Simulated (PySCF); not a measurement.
## NMR parameters of In(TeMe2)H3

In(TeMe2)H3, C2H9InTe, point group C1.

Geometry:
| atom | x (Å) | y (Å) | z (Å) |
| --- | --- | --- | --- |
| In1 | 0.640 | 0.904 | -2.070 |
| Te2 | 0.580 | 0.759 | 0.936 |
| C3 | 0.988 | -1.348 | 0.989 |
| C4 | -1.552 | 0.524 | 0.994 |
| H5 | 0.468 | -1.821 | 0.147 |
| H6 | 0.659 | -1.762 | 1.950 |
| H7 | 2.073 | -1.474 | 0.876 |
| H8 | -1.852 | -0.138 | 0.172 |
| H9 | -1.851 | 0.115 | 1.967 |
| H10 | -1.994 | 1.519 | 0.850 |
| H11 | 2.360 | 0.871 | -2.325 |
| H12 | -0.238 | 2.396 | -2.250 |
| H13 | -0.250 | -0.597 | -2.214 |

GIAO calculations in PySCF on the PBE0-D3(BJ)/def2-SVP structure: isolated species, scalar relativity only through the core potential, equivalent atoms averaged; basis pcSseg-1 (def2-TZVP on In, def2-TZVP on Te).

Question: Give the isotropic shieldings (ppm) with KT2, PBE0.

Answer: 
| atoms | environment | KT2 | PBE0 |
| --- | --- | --- | --- |
| C3/C4 | carbon bonded to Te, 3 H | 171.7 | 174.8 |
| H11/H12/H13 | hydrogen on a In bonded to Te | 26.14 | 26.40 |
| H5/H6/H7/H8/H9/H10 | hydrogen on a carbon bonded to Te | 29.45 | 29.60 |
| HOMO–LUMO gap (eV) | – | 4.00 | 5.89 |

Question: And the chemical shifts, against references computed in the same way?

Answer: 
| atoms | nucleus, reference | KT2 | PBE0 |
| --- | --- | --- | --- |
| C3/C4 | $^{13}$C, TMS | 11.5 | 9.6 |
| H11/H12/H13 | $^{1}$H, TMS | 5.04 | 4.86 |
| H5/H6/H7/H8/H9/H10 | $^{1}$H, TMS | 1.73 | 1.67 |

Question: Which part of the shielding of C3/C4 depends on the functional?

Answer: Diamagnetic: KT2 250, PBE0 249 ppm; paramagnetic: KT2 -78, PBE0 -74 ppm.

In, Te is described by an effective core potential, so it has no shielding of its own here; spin–orbit effects on the atoms bonded to it, which can be large, are absent, and the values of these neighbours are rough.

Time and hardware: of two timed runs behind this (inputs of 13 atoms), the shorter took 52 s of wall time and the longer 61 s, on one thread of Arm Neoverse N1. The hosts were shared with other jobs, which can slow a run.
